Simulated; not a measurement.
Yb2+, 68 electrons, occupied as [Xe] 4f14. Calculated with a radial shooting solver on a logarithmic mesh with Libxc functionals: Dirac Kohn-Sham, PBE, spin-unpolarised, spherical densities, point nucleus.

Spin-orbit splittings of the eigenvalues, e(l+1/2) - e(l-1/2), with zeta = 2 splitting/(2l+1) and mean radii in bohr:

shell  occ.  splitting (eV)  zeta (eV)  <r> j=l-1/2  <r> j=l+1/2
2p        6            1047      698.1      0.06872      0.07622
3p        6           222.3      148.2       0.2061       0.2201
3d       10           48.56      19.42       0.1935       0.1978
4p        6           50.29      33.53       0.4957       0.5281
4d       10           9.152      3.661       0.5536       0.5651
4f       14           1.320     0.3770       0.7696       0.7902
5p        6           6.131      4.087        1.363        1.476

The run behind this needed 0.21 s of wall time on one thread (processor not recorded).
